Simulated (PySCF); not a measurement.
B3LYP has the VWN-RPA correlation part, as in Gaussian. Excitations are Tamm–Dancoff values on a coarser integration grid. The basis has no diffuse functions, so Rydberg states are missing or too high.

Cartesian coordinates (Å):
```xyz
9

C     -0.9992    -0.3128     0.0577
C      0.4301     0.0134    -0.0837
O      1.2277    -0.8833    -0.5134
O      0.9459     1.1524     0.2149
H     -1.2285    -0.3953     1.1264
H     -1.2232    -1.2577    -0.4294
H     -1.6134     0.4898    -0.3560
H      2.1623    -0.5943    -0.5605
H      0.3085     1.8144     0.5381
```
Charge +1, spin multiplicity 1.

Q: Give the brightest of the four lowest singlets (TDA), S1–T1 gap (TDA), electron reorganisation energy (four-point), HOMO and hole reorganisation energy (four-point) at the level PySCF with B3LYP-D3(BJ)/def2-TZVP.

A: 
- brightest of the four lowest singlets (TDA) = 8.87 eV
- S1–T1 gap (TDA) = 1.27 eV
- electron reorganisation energy (four-point) = 2.294 eV
- HOMO = -16.83 eV
- hole reorganisation energy (four-point) = 2.424 eV
